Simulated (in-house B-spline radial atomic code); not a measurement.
# Ionising Lr⁺ with different functionals

Computed with an all-electron radial atomic-structure program (B-spline basis): scalar-relativistic (spin-free X2C) Hamiltonian, Fermi nucleus of rms radius 5.94651 fm, spin-polarised at highest spin, spherical fractional occupations for the functionals, the average over the highest-spin determinants for Hartree-Fock. The ionisation energy is the difference of two self-consistent energies, [Rn] 5f14 7s2 → [Rn] 5f14 7s1, without Breit or QED terms; ε is the level of the shell that loses the electron (its least bound occupied spin orbital). There is no spin-orbit coupling in this Hamiltonian.

| method | rung | ΔSCF (eV) | -ε(7s) (eV) |
| --- | --- | --- | --- |
| Hartree-Fock | Hartree-Fock | 13.02 | 13.20 |
| HF fractional | Hartree-Fock | 13.02 | 13.20 |
| LDA VWN5 | LDA | 14.84 | 11.68 |
| LDA PW92 | LDA | 14.84 | 11.68 |
| LDA exchange-only | LDA | 13.61 | 10.64 |
| PBE | GGA | 14.51 | 11.39 |
| PBEsol | GGA | 14.48 | 11.43 |
| BLYP | GGA | 14.62 | 11.36 |
| RPBE | GGA | 14.39 | 11.25 |
| PW91 | GGA | 14.56 | 11.45 |
| BP86 | GGA | 14.66 | 11.59 |
| AM05 | GGA | 14.42 | 11.37 |
| OLYP | GGA | 14.24 | 10.99 |
| TPSS | meta-GGA | 14.24 | 11.27 |
| SCAN | meta-GGA | 14.36 | 11.60 |
| r2SCAN | meta-GGA | 14.16 | 11.47 |
| M06-L | meta-GGA | 14.42 | 11.42 |
| revTPSS | meta-GGA | 14.24 | 11.32 |
| PBE0 | global hybrid | 14.29 | 12.04 |
| B3LYP | global hybrid | 14.61 | 12.04 |
| TPSSh | global hybrid | 14.19 | 11.54 |
| BHandHLYP | global hybrid | 14.27 | 12.65 |
| r2SCAN0 | global hybrid | 14.10 | 12.12 |
| B97-1 | global hybrid | 14.58 | 11.88 |
| HSE06 | range-separated hybrid | 14.32 | 11.74 |
| wB97X | range-separated hybrid | 14.61 | 14.18 |
| CAM-B3LYP | range-separated hybrid | 14.56 | 13.24 |
| LC-wPBE | range-separated hybrid | 14.10 | 14.14 |

Task: Among the functionals, which spreads more, the ΔSCF values or the orbital energies?

Result: The orbital energies: ΔSCF values span about 1.24 eV and the orbital energies 3.54 eV.

Task: How do they compare with the NIST value?

Result: NIST lists 14.54 eV ± 0.04 (tabulated theory, ground level to ground level). Errors run from -1.52 to +0.30 eV; CAM-B3LYP is closest (+0.02 eV), though others lie within the uncertainty of it, and part of that can be cancellation, since the calculations leave out Breit-QED terms. Hartree-Fock also lacks correlation.

Time and hardware: 28 timed runs behind this took 0.34 to 5.1 s of wall time each (median 0.6 s), on one thread (processor not recorded).
